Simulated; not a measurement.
`Cl[SiH2]C[SiH2]Cl` + `C[Se]CO` → `C[Se][SiH2]Cl` + `OCC[SiH2]Cl`  (redistribution)

Computed with an electronic-structure code on PBE0-D4/def2-TZVP structures; ΔE is electronic, products minus reactants. CBS: MP2 limit from def2 TZ/QZ plus the TZ coupled-cluster correction, frozen cores. DFT in def2-TZVPP. For Se outer-core shells are correlated without core-valence functions, which leaves a few kJ/mol of doubt a bond. Scalar relativity is left out up to krypton. Each species was taken in one conformer, which may not be the lowest.

```
         level  ΔE (eV)
        PBE-D4    -0.44
       ωB97M-V    -0.44
          PBE0    -0.46
MP2/def2-TZVPP    -0.42
```

Task: What does CCSD(T)/CBS give? (An estimate is asked.)

Result: the program gave: -0.47 eV. The listed levels differ from it by 0.03, 0.03, 0.01, 0.05 eV.

Largest T1 diagnostic among the species: 0.010.

From PBE to PBE0 (25 % exact exchange), in def2-TZVPP and without D4, ΔE moves by −0.03 eV. In def2-TZVPP, CCSD(T) changes the Hartree–Fock value by +0.09 eV (the triples alone add +0.01 eV) and MP2 changes it by +0.09 eV.

CCSD(T)/CBS has its own doubt, a few kJ/mol and more with outer-core shells, so smaller differences from it don't rank the levels.

Wall-clock times of runs on species here: CCSD(T)/def2-TZVPP single point (4 runs), 7 s to 3.7 min each. They ran on 2 to 4 threads of Arm Neoverse V1 or Arm Neoverse V2 (where recorded), plus one NVIDIA H100 GPU for one of the runs. Some shared hosts and GPUs; development build.
